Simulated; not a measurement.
Input:

Input:
```yaml
crystal:
  periodic: [false, false, false]
  atoms:
    - {symbol: N, position_ang: [-0.00000000, -0.00000000, -0.13532734]}
    - {symbol: H, position_ang: [0.00000000, 0.00000000, 0.94729136]}
basis:
  gaussian:
    orbitals: def2-TZVPD
hamiltonian:
  xc: {name: PBE0}
magnetization: {spin_polarized: true, initial_magnetization: 2}
```

Predict the final energy.

-55.17890 Eh (PBE0/def2-TZVPD). The basis has 46 functions.

This state (charge 0, triplet) is run at the relaxed geometry of the species with charge 1 and multiplicity 2.
